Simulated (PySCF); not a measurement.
H$_{8}$N$_{3}$Si$_{3}$, charge +1, singlet, at a GFN2-xTB geometry (a state made from the parent by changing its charge). Base run: HF/cc-pVDZ run with PySCF.

Input for PySCF:
```python
from pyscf import gto, scf

mol = gto.Mole()
mol.atom = '''
    N     0.62299801   -1.54036233    0.08250806
    Si    1.73964170   -0.32533015   -0.18897763
    N     1.11405294    1.22550422   -0.16891072
    Si   -0.60285170    1.73300251    0.00928528
    N    -1.49639650    0.25526403   -0.12757313
    Si   -1.16019011   -1.39605226    0.27350873
    H     0.95028882   -2.49475643    0.13332461
    H     3.13092010   -0.59443914   -0.43434845
    H     1.74763573    2.00385493   -0.28412092
    H    -0.88752388    2.57630217   -1.14445312
    H    -0.67403132    2.35717295    1.32784228
    H    -2.47003439    0.41044644   -0.34095973
    H    -1.73856370   -2.26547213   -0.74299525
    H    -1.41567068   -1.73863140    1.67011209
'''
mol.basis = 'cc-pvdz'
mol.charge = 1
mol.verbose = 5
mol.build()

mf = scf.RHF(mol)
mf.kernel()
```

Variants of this job, named by their change:

```tsv
change	ΔE vs base (mEh)	fitting functions
base	0.000	-
auxbasis = cc-pvtz-ri	8.438	849
auxbasis = def2-universal-jfit	5011.0	388
auxbasis = def2-universal-jkfit	0.124	759
auxbasis = even-tempered beta=3.0	0.173	728
auxbasis = cc-pvtz-jkfit	0.137	840
auxbasis = def2-svp-ri	715.5	442
auxbasis = cc-pvqz-jkfit	0.064	1170
auxbasis = autoaux	0.319	1031
auxbasis = def2-tzvp-ri	-7.707	687
```

A fitting set is made for a task (jfit for Coulomb, jkfit for Coulomb and exchange, ri for correlation) and for a family of orbital bases.
